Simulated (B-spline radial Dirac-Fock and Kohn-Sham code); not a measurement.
# X-ray scattering factor of Md⁶⁸⁺

System: mendelevium as Md⁶⁸⁺, configuration 1s2 2s2 2p6 3s2 3p6 3d10 4s2 4p3.

Input file task.json (cfg lists n, l and occupation; rrms is the nuclear radius in fm):

```json
{"items": [{
  "Z": 101,
  "q": 68,
  "cfg": [[1, 0, 2], [2, 0, 2], [2, 1, 6], [3, 0, 2], [3, 1, 6], [3, 2, 10], [4, 0, 2], [4, 1, 3]],
  "A": 258,
  "rrms": 5.8921,
  "do": ["scatter"],
  "s": [0.0, 0.05, 0.1, 0.15, 0.2, 0.25, 0.3, 0.35, 0.4, 0.45, 0.5, 0.6, 0.7, 0.8, 0.9, 1.0, 1.1, 1.2, 1.4, 1.6, 1.8, 2.0, 2.5, 3.0, 3.5, 4.0, 5.0, 6.0],
  "pz": [0, 0.1, 0.2, 0.3, 0.4, 0.5, 0.6, 0.8, 1.0, 1.2, 1.4, 1.6, 1.8, 2.0, 2.5, 3.0, 4.0, 5.0, 7.0, 10.0, 15.0, 20.0, 30.0, 40.0, 60.0, 100.0],
  "hv_scatter": [10000, 17479.3, 20000, 30000, 50000, 100000, 200000, 1000000]
}]}
```

Run with: `python xray_run.py task.json out`

The computed values come from a B-spline atomic structure program: configuration-average Dirac-Fock orbitals. f₀ is the Fourier transform of the spherical electron density, S the Waller-Hartree incoherent function, and s = sin θ/λ. The electron scattering factor follows from the Mott-Bethe formula f_e = 0.023934 Å⁻¹·(Z − f₀)/s².

```csv
s (Å⁻¹),f₀,S,f_e (Å)
0,33.000,0.000,–
0.05,32.987,0.014,651.131
0.1,32.947,0.055,162.878
0.15,32.881,0.124,72.460
0.2,32.790,0.220,40.814
0.25,32.672,0.341,26.166
0.3,32.530,0.488,18.208
0.35,32.363,0.658,13.410
0.4,32.173,0.851,10.296
0.45,31.960,1.064,8.160
0.5,31.725,1.297,6.632
0.6,31.194,1.815,4.641
0.7,30.588,2.389,3.439
0.8,29.917,3.007,2.658
0.9,29.191,3.655,2.122
1,28.420,4.321,1.737
1.1,27.615,4.995,1.452
1.2,26.785,5.668,1.234
1.4,25.089,6.990,0.927
1.6,23.398,8.252,0.726
1.8,21.761,9.442,0.585
2,20.212,10.559,0.483
2.5,16.811,13.054,0.322
3,14.060,15.192,0.231
3.5,11.823,17.052,0.174
4,9.995,18.704,0.136
5,7.381,21.533,0.090
6,5.900,23.798,0.063
```

f₀ starts at the number of electrons, 33, and has fallen to half at s ≈ 2.56 Å⁻¹. The sum of ⟨r²⟩ over the electrons is 0.7182 bohr². For an ion f_e diverges as s goes to zero, because of the net charge.
